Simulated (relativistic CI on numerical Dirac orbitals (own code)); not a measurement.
# Rf92+: sensitivity of the levels to the model

Base calculation: Dirac-Coulomb-Breit CI, separate exchange-only KLI orbitals for each configuration, a model potential for QED, unscaled Slater integrals.

Configurations in the expansion (outside the closed core [Ne]): 3s2, 3s 3p, 3p2, 3s 3d, 3d2, 3p 3d, 3p 4s, 3s 4s, 3d 4s, 3s 4p, 3s 4d, 3s 4f, 3s 5s, 3s 5p, 4s2, 3s 5d, 3s 5f, 3s 5g, 3s 6s, 3s 6p, 3s 6d. Levels of other configurations are missing.

Variants: (1) QED terms removed; (2) non-relativistic limit. Shifts of the energy above 3s2 1S_0, in eV, for the lowest level and the first level of each name with at least 55 % of one term (blank where a level changes its place among those of its configuration and J or its character, or is not in the variant):

```
      Level     Base    Δ(1)      Δ(2)
   3s2 1S_0     0.00    0.00      0.00
3s 3p 3P°_0   249.04  +15.27    -81.52
3s 3p 3P°_1   275.42  +15.29   -107.90
   3p2 3P_0   587.94  +30.55   -203.26
3s 3p 3P°_2  2271.34  +15.53  -2103.81
3s 3p 1P°_1  2328.99  +15.61  -2093.19
   3p2 3P_1  2585.10  +30.28  -2200.42
 3s 3d 3D_1  2599.64  +20.81  -2135.02
3p 3d 3F°_2  2863.59  +35.57  -2219.21
 3s 3d 3D_3  2994.45  +19.27  -2529.84
 3s 3d 1D_2  3020.63  +19.39  -2508.56
   3p2 3P_2  4617.35  +31.31  -4232.67
   3p2 1S_0  4648.60  +31.33  -4205.09
3p 3d 3P°_1  4926.58  +35.86  -4251.86
3p 3d 3P°_0  4926.93  +35.86  -4252.22
   3d2 3F_2  5222.01  +40.42  -4283.98
   3d2 3P_0  5265.61  +40.40  -4303.18
3p 3d 3F°_4  5288.65  +35.06  -4644.27
3p 3d 3D°_3  5332.44  +35.06          
3p 3d 1P°_1  5352.89  +35.06  -4624.51
   3d2 3F_3  5610.96  +39.62  -4672.93
   3d2 1G_4  5632.60  +39.62
```

At this charge energies of transitions that change n are usually good to better than 1 %, and those within a shell (Δn = 0) to a few per cent.

Ionisation energy from the two ground configurations alone: base 16450.7 eV; QED terms removed 16470.8 eV. The NIST ASD value (theoretical) is 16400 eV.

LS names give the leading component of a level, which can be under half, so a name can repeat, a term be missing and a line seem to break the LS rules.

Cost: 3 timed runs behind this needed 0.59 to 1.9 s of wall time each, on one thread (processor not recorded).
